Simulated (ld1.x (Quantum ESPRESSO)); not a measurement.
## Pseudopotential generation for Sr (Z = 38): RRKJ, LDA (PZ), scalar-relativistic.

```
Element                 : Sr
Generator               : ld1.x (Quantum ESPRESSO) 7.5
Type                    : norm-conserving RRKJ (Kleinman–Bylander form)
Functional              : LDA (PZ)
Relativity              : scalar-relativistic
Frozen core             : [Kr]
Valence charge          : 2
Reference configuration : 4d0 5s1.5 5p0.5
Partial waves           : 5s (bound): rc 3.20 bohr; 5p (bound): rc 4.15 bohr; 4f channel at -0.1 Ry: rc 3.95 bohr; 4d (bound, empty): rc 3.25 bohr
Local potential         : the d channel
Core correction         : a·sin(br)/r model core inside 2.00 bohr
```

Task: Is a potential produced?

Result: No. ld1.x (Quantum ESPRESSO) 7.5 stopped with "compute_chi: n is too large": the Bessel-function wave could not be built (negative determinant in compute_phi), and the routine for χ then failed on it.

The calculation behind this lasted 0.12 s of wall time on one thread (processor not recorded).
